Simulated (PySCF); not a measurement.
Question: Write Cartesian coordinates for `C=C[SiH2]P[SiH2]SC` as optimised with GFN2-xTB.

Answer: 
```
atom  x, y, z in Å
C1    -3.916    0.710    0.853
C2    -3.069    0.260   -0.060
Si3   -1.630   -0.901    0.285
P4     0.166    0.068   -0.638
Si5    1.792   -0.923    0.521
S6     3.560    0.288    0.481
C7     3.578    0.803   -1.266
H8    -3.842    0.416    1.888
H9    -4.721    1.389    0.614
H10   -3.189    0.592   -1.085
H11   -1.488   -1.147    1.725
H12   -1.784   -2.177   -0.421
H13    0.128    1.216    0.129
H14    2.061   -2.193   -0.154
H15    1.579   -1.120    1.949
H16    2.600    1.193   -1.537
H17    4.330    1.579   -1.360
H18    3.836   -0.047   -1.890
```

Any rigid rotation of these coordinates is as good. Atoms count from 1 in this order. S6 (sulfur bonded to C and Si) is bent (angle 100.7°). P4 (three-coordinate phosphorus) is pyramidal (angles 100.2°, 96.2° and 95.8°, sum 292.2°, 0.91 Å off the plane of its three neighbours). Si5 (SiH2 silicon) is distorted tetrahedral (angles from 102.5° to 117.6°). Si3 (SiH2 silicon) is distorted tetrahedral (angles from 105.2° to 113.6°).

Bonds between heavy atoms (Å): C1=C2 1.324, C2–Si3 1.881, Si3–P4 2.240, P4–Si5 2.230, Si5–S6 2.144, S6–C7 1.821.

Structure optimised with GFN2-xTB, isolated species.

Point group: C1 (no symmetry element, even within 0.4 Å). GFN2-xTB frequencies: not computed here. One conformer, not necessarily the lowest (C1–C2–Si3–P4 -129°, C2–Si3–P4–Si5 158°, Si3–P4–Si5–S6 -157°, P4–Si5–S6–C7 -43°).

The TDDFT B3LYP/def2-SVPD run behind this (18 atoms in its input) needed 98 s on one thread of Arm Neoverse N1, with a peak memory of 0.94 GiB. The host was shared, so the time is rough.
